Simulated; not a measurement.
Relaxation of [CuH]+ (multiplicity 4). Method: PBE0/def2-TZVP, unrestricted as run.

Input:
```yaml
crystal:
  periodic: [false, false, false]
  atoms:
    - { symbol: Cu, position_ang: [0.3922, 0.1074, -0.5642] }
    - { symbol: H, position_ang: [-0.3922, -0.1074, 0.5642] }
basis:
  gaussian: { orbitals: def2-TZVP }
hamiltonian:
  xc: pbe0
total_charge: 1
magnetization:
  spin_polarized: true
  initial_magnetization: 3
relax:
  f_tol: 0.004
  max_steps: 150
  escape_saddle: false
```

Output:

```
[...]
[...]
integrals: 0.01 GiB planned
541 factors; integrals over basis functions are off by at most 4.9e-4 eV
mean field: 0.17 GiB planned
mean field evaluation 1: about -44622.8005 eV, gradient 8.9e1 eV
mean field evaluation 2: about -44553.5970 eV, gradient 2.3e2 eV
mean field evaluation 4: about -44634.2194 eV, gradient 3.1e0 eV
mean field evaluation 8: about -44634.2679 eV, gradient 9.1e-2 eV
mean field evaluation 16: about -44634.2679 eV, gradient 3.3e-5 eV
mean field evaluation 32: about -44634.2679 eV, gradient 4.5e-6 eV
mean field -44634.26791045 eV, -1640.2790915156 hartree, gradient 4.5e-6 eV, S^2 3.751748; 2 other end points of the search recorded, 0 dependent functions left out
the calculation of the forces begins
reference -44634.26794458 eV, -1640.2790927700 hartree; 16, 13 occupied and 35, 38 virtual orbitals, 541 factors
relax step   1: F+E_penalty+E_count = -44634.26791045 eV  Δ(F+E_penalty+E_count) = +0.000e0 eV  max|allowed force component| = 4.389e0 eV/Å  Δτ_max = 0.0000 Å  (84 SCF iters, accepted)
these checks for a lower state are left out or cut short: starts, cluster_reference, orbital_swaps, neighbouring_geometries, increment
integrals: 0.01 GiB planned
541 factors; integrals over basis functions are off by at most 4.4e-4 eV
mean field: 0.17 GiB planned
mean field -44634.91763852 eV, -1640.3029685818 hartree, gradient 3.4e-6 eV, S^2 3.751791; 0 other end points of the search recorded, 0 dependent functions left out
the calculation of the forces begins
reference -44634.91767113 eV, -1640.3029697800 hartree; 16, 13 occupied and 35, 38 virtual orbitals, 541 factors
relax step   2: F+E_penalty+E_count = -44634.91763852 eV  Δ(F+E_penalty+E_count) = -6.497e-1 eV  max|allowed force component| = 2.783e0 eV/Å  Δτ_max = 0.0755 Å  (61 SCF iters, accepted)
these checks for a lower state are left out or cut short: starts, cluster_reference, orbital_swaps, neighbouring_geometries, increment
integrals: 0.01 GiB planned
541 factors; integrals over basis functions are off by at most 1.2e-3 eV
mean field: 0.17 GiB planned
mean field evaluation 64: about -44635.7824 eV, gradient 7.9e-1 eV
mean field -44635.78737039 eV, -1640.3349306384 hartree, gradient 4.1e-8 eV, S^2 3.750835; 2 other end points of the search recorded, 0 dependent functions left out
the calculation of the forces begins
reference -44635.78739967 eV, -1640.3349317146 hartree; 16, 13 occupied and 35, 38 virtual orbitals, 541 factors
relax step   3: F+E_penalty+E_count = -44635.78737039 eV  Δ(F+E_penalty+E_count) = -8.697e-1 eV  max|allowed force component| = 1.178e0 eV/Å  Δτ_max = 0.1905 Å  (231 SCF iters, accepted)
these checks for a lower state are left out or cut short: starts, cluster_reference, orbital_swaps, neighbouring_geometries, increment
integrals: 0.01 GiB planned
541 factors; integrals over basis functions are off by at most 1.3e-3 eV
mean field: 0.17 GiB planned
mean field evaluation 96: about -44636.0093 eV, gradient 6.1e-5 eV
mean field -44636.00929321 eV, -1640.3430861518 hartree, gradient 6.2e-9 eV, S^2 3.750531; 0 other end points of the search recorded, 0 dependent functions left out
the calculation of the forces begins
reference -44636.00932039 eV, -1640.3430871506 hartree; 16, 13 occupied and 35, 38 virtual orbitals, 541 factors
relax step   4: F+E_penalty+E_count = -44636.00929321 eV  Δ(F+E_penalty+E_count) = -2.219e-1 eV  max|allowed force component| = 6.989e-1 eV/Å  Δτ_max = 0.0975 Å  (177 SCF iters, accepted)
these checks for a lower state are left out or cut short: starts, cluster_reference, orbital_swaps, neighbouring_geometries, increment
integrals: 0.01 GiB planned
541 factors; integrals over basis functions are off by at most 8.4e-4 eV
mean field: 0.17 GiB planned
mean field evaluation 128: about -44636.1763 eV, gradient 6.5e-4 eV
mean field -44636.17632176 eV, -1640.3492243376 hartree, gradient 1.6e-9 eV, S^2 3.750318; 0 other end points of the search recorded, 0 dependent functions left out
the calculation of the forces begins
reference -44636.17634596 eV, -1640.3492252270 hartree; 16, 13 occupied and 35, 38 virtual orbitals, 541 factors
relax step   5: F+E_penalty+E_count = -44636.17632176 eV  Δ(F+E_penalty+E_count) = -1.670e-1 eV  max|allowed force component| = 2.779e-1 eV/Å  Δτ_max = 0.1462 Å  (191 SCF iters, accepted)
these checks for a lower state are left out or cut short: starts, cluster_reference, orbital_swaps, neighbouring_geometries, increment
integrals: 0.01 GiB planned
541 factors; integrals over basis functions are off by at most 4.2e-4 eV
mean field: 0.17 GiB planned
mean field evaluation 160: about -44636.2449 eV, gradient 4.5e-2 eV
mean field evaluation 192: about -44636.2459 eV, gradient 2.1e-2 eV
mean field -44636.24589225 eV, -1640.3517810062 hartree, gradient 1.6e-10 eV, S^2 3.750230; 0 other end points of the search recorded, 0 dependent functions left out
the calculation of the forces begins
reference -44636.24591394 eV, -1640.3517818031 hartree; 16, 13 occupied and 35, 38 virtual orbitals, 541 factors
relax step   6: F+E_penalty+E_count = -44636.24589225 eV  Δ(F+E_penalty+E_count) = -6.957e-2 eV  max|allowed force component| = 4.849e-2 eV/Å  Δτ_max = 0.2000 Å  (292 SCF iters, accepted)
these checks for a lower state are left out or cut short: starts, cluster_reference, orbital_swaps, neighbouring_geometries, increment
integrals: 0.01 GiB planned
541 factors; integrals over basis functions are off by at most 3.3e-4 eV
mean field: 0.17 GiB planned
mean field -44636.25239422 eV, -1640.3520199490 hartree, gradient 8.7e-6 eV, S^2 3.750223; 0 other end points of the search recorded, 0 dependent functions left out
the calculation of the forces begins
reference -44636.25241751 eV, -1640.3520208048 hartree; 16, 13 occupied and 35, 38 virtual orbitals, 541 factors
relax step   7: F+E_penalty+E_count = -44636.25239422 eV  Δ(F+E_penalty+E_count) = -6.502e-3 eV  max|allowed force component| = 3.605e-3 eV/Å  Δτ_max = 0.1561 Å  (64 SCF iters, accepted)
these checks for a lower state are left out or cut short: starts, cluster_reference, orbital_swaps, neighbouring_geometries, increment
integrals: 0.01 GiB planned
541 factors; integrals over basis functions are off by at most 3.2e-4 eV
mean field: 0.17 GiB planned
mean field evaluation 224: about -44636.2524 eV, gradient 5.4e-2 eV
mean field -44636.25246716 eV, -1640.3520226296 hartree, gradient 7.3e-6 eV, S^2 3.750223; 0 other end points of the search recorded, 0 dependent functions left out
the calculation of the forces begins
reference -44636.25249030 eV, -1640.3520234800 hartree; 16, 13 occupied and 35, 38 virtual orbitals, 541 factors
relax step   8: F+E_penalty+E_count = -44636.25246716 eV  Δ(F+E_penalty+E_count) = -7.294e-5 eV  max|allowed force component| = 1.843e-3 eV/Å  Δτ_max = 0.0108 Å  (57 SCF iters, accepted)
these checks for a lower state are left out or cut short: starts, cluster_reference, orbital_swaps, neighbouring_geometries, increment
integrals: 0.01 GiB planned
541 factors; integrals over basis functions are off by at most 3.1e-4 eV
mean field: 0.17 GiB planned
mean field -44636.25249044 eV, -1640.3520234852 hartree, gradient 8.2e-6 eV, S^2 3.750224; 0 other end points of the search recorded, 0 dependent functions left out
the calculation of the forces begins
reference -44636.25251344 eV, -1640.3520243303 hartree; 16, 13 occupied and 35, 38 virtual orbitals, 541 factors
relax step   9: F+E_penalty+E_count = -44636.25249044 eV  Δ(F+E_penalty+E_count) = -2.328e-5 eV  max|allowed force component| = 2.076e-4 eV/Å  Δτ_max = 0.0113 Å  (56 SCF iters, accepted)
integrals: 0.01 GiB planned
541 factors; integrals over basis functions are off by at most 3.1e-4 eV
mean field: 0.17 GiB planned
mean field evaluation 256: about -44636.2277 eV, gradient 5.3e-5 eV
mean field evaluation 288: about -44636.2490 eV, gradient 6.1e-2 eV
mean field evaluation 320: about -44636.2524 eV, gradient 5.4e-2 eV
mean field evaluation 352: about -44636.2523 eV, gradient 2.5e-2 eV
mean field -44636.25249044 eV, -1640.3520234852 hartree, gradient 8.2e-6 eV, S^2 3.750224; 6 other end points of the search recorded, 0 dependent functions left out
the calculation of the forces begins
reference -44636.25251344 eV, -1640.3520243303 hartree; 16, 13 occupied and 35, 38 virtual orbitals, 541 factors
Total energy: -44636.25251344 eV, -1640.3520243303 hartree
Atom 0 at     0.867989     0.237690    -1.248647 Å, force     0.000144     0.000040    -0.000208 eV/Å
Atom 1 at    -0.867989    -0.237690     1.248647 Å, force    -0.000144    -0.000040     0.000208 eV/Å
Dipole moment:    -0.009547    -0.002614     0.013734 e Å
```

Vibrations at the relaxed geometry, end of the output:

```
the calculation of the forces begins
reference -44636.25251365 eV, -1640.3520243378 hartree; 16, 13 occupied and 35, 38 virtual orbitals, 535 factors
these checks for a lower state are left out or cut short: stability, starts, cluster_reference, orbital_swaps, neighbouring_geometries, increment
integrals: 0.01 GiB planned
535 factors; integrals over basis functions are off by at most 3.1e-4 eV
mean field: 0.17 GiB planned
mean field evaluation 224: about -44636.2525 eV, gradient 2.1e-6 eV
mean field -44636.25248935 eV, -1640.3520234450 hartree, gradient 2.1e-6 eV, S^2 3.750224; 0 other end points of the search recorded, 0 dependent functions left out
the calculation of the forces begins
reference -44636.25251233 eV, -1640.3520242895 hartree; 16, 13 occupied and 35, 38 virtual orbitals, 535 factors
Total energy: -44636.25251336 eV, -1640.3520243272 hartree
Atom 0 at     0.867989     0.237690    -1.248647 Å, force     0.000144     0.000040    -0.000208 eV/Å
Atom 1 at    -0.867989    -0.237690     1.248647 Å, force    -0.000144    -0.000040     0.000208 eV/Å
Dipole moment:    -0.009547    -0.002614     0.013734 e Å
Vibrations: 179.84 cm⁻¹, zero-point energy 0.011149 eV
```

Outcome: it ends as a complex of Cu + H (closest contact Cu1···H2 3.1 Å, total charge +1); minimum. Which piece holds the charge and spin is not read from the run. At this level the state lies 90.2 kcal/mol above the end found at multiplicity 2. <S²> = 3.75. Bonds are judged by distance (1.2 times the sum of covalent radii, 1.32 for bridging hydrogen, 1.5 where pieces are held stiffly; atoms across a flat four-ring of two O, N, S or halogen bridges, and doubly bridged s-block atoms, are not joined). Atom labels in these lines count from 1, the log counts from 0.
